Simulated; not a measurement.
Reactions of C2H7GaGe, SMILES `C=[CH][GaH][GeH3]`.

Isolated molecules relaxed with PBE0-D4/def2-TZVP; ΔE leaves out vibrations. CCSD(T)/CBS adds triple-zeta CCSD(T) − MP2 to the extrapolated MP2 energy (def2 sets, frozen cores). This one scheme is used for every species. DFT in def2-TZVPP. def2 core potentials past Kr. For Ga, Ge, I, In outer-core shells are correlated without core-valence functions, which leaves a few kJ/mol of doubt a bond. Scalar relativity is left out up to krypton. Each species was taken in one conformer, which may not be the lowest.

```csv
reaction,ωB97M-V (eV),B2PLYP (eV),CCSD(T)/CBS(def2) (eV)
`C=[CH][GaH][GeH3]` + `OCBCl` → `OC[B](Cl)[GeH3]` + `C=[CH][GaH2]`,0.56,0.59,0.56
`C=[CH][GaH][GeH3]` + `CB(N)F` → `NB(F)[CH2][GeH3]` + `C=[CH][GaH2]`,0.50,0.54,0.52
`C=[CH][GaH][GeH3]` + `CCCl` → `C[CH](Cl)[GeH3]` + `C=[CH][GaH2]`,0.66,0.70,0.66
`C=[CH][GaH][GeH3]` + HCl → `[Cl][GeH3]` + `C=[CH][GaH2]`,-0.34,-0.34,-0.25
`C=[CH][GaH][GeH3]` + `C=N` → `C=CN=C` + `[GaH2][GeH3]`,0.29,0.26,0.37
`C=[CH][GaH][GeH3]` + H₂S → `C=CS` + `[GaH2][GeH3]`,0.43,0.43,0.51
`C=[CH][GaH][GeH3]` + HI → `[GeH3][I]` + `C=[CH][GaH2]`,-0.44,-0.44,-0.40
`C=[CH][GaH][GeH3]` + `[F][InH2]` → `[F][InH][GeH3]` + `C=[CH][GaH2]`,-0.15,-0.17,-0.15
```

Largest T1 diagnostic: 0.016, for `[F][InH2]`.

Wall-clock times of runs on species here (2 to 12 atoms): PBE0-D4/def2-TZVPP single point (19 runs), 0.2 to 6.5 s each; PBE0-D4/def2-TZVP vibrational analysis (16 runs), 1.5 s to 3.1 min each. They ran on 2 to 4 threads of various AMD EPYC, Arm Neoverse and Intel Xeon processors (where recorded). Some hosts were shared, so the times are rough. The program was a development build.
